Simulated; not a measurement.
CH7HfNO3, SMILES `C[O][Hf]([NH2])([OH])[OH]`, relaxed with RKS PBE0-D4/def2-TZVP from a GFN2-xTB geometry. The force threshold is 0.005 eV/Å; the program also tests the step.

The species carries charge 0 and has multiplicity 1. Hf takes the def2 core potential.

Start:

```xyz
13

C     0.678   -1.430    1.241
O    -0.520   -0.706    1.272
Hf   -0.574    0.562   -0.117
N     1.249    1.273   -0.560
O    -1.156   -0.522   -1.530
O    -1.780    1.988    0.004
H     0.585   -2.308    1.895
H     0.905   -1.785    0.216
H     1.518   -0.817    1.604
H     1.679    0.792   -1.356
H     1.276    2.271   -0.793
H    -1.488   -1.330   -1.122
H    -2.371    2.012   -0.756
```

Question: By how much does the energy fall, and how many steps does the optimiser take? (An estimate is asked.)

Answer: Computed: 116.09 kJ/mol, in 46 steps, 6 of them rejected.

Question: Which bonds change most? (Estimate.)

Answer: the program gave: Hf3–O6 from 1.872 to 1.938 Å; Hf3–O5 from 1.874 to 1.936 Å; O2–Hf3 from 1.882 to 1.927 Å; Hf3–N4 from 2.006 to 2.045 Å.

Question: Give the relaxed structure. (An estimate is asked.)

Answer: The calculation gave: 
```xyz
13

C     0.714   -1.502    1.757
O     0.012   -0.769    0.815
Hf   -0.519    0.427   -0.599
N     1.080    1.532   -1.235
O    -1.112   -0.623   -2.114
O    -1.827    1.673    0.104
H     0.285   -1.360    2.756
H     0.677   -2.572    1.523
H     1.767   -1.197    1.792
H     1.702    1.284   -1.990
H     1.358    2.431   -0.868
H    -1.593   -1.283   -2.600
H    -2.544    1.958    0.660
```

Wall-clock times of runs on this molecule (13 atoms): PBE0-D4/def2-TZVP relaxation, 59 s; PBE0-D4/def2-TZVP vibrational analysis, 2.5 min. They ran on one NVIDIA H100 GPU, with 2 threads (processor not recorded). Some GPUs were shared, so the times are rough. The program was a development build.
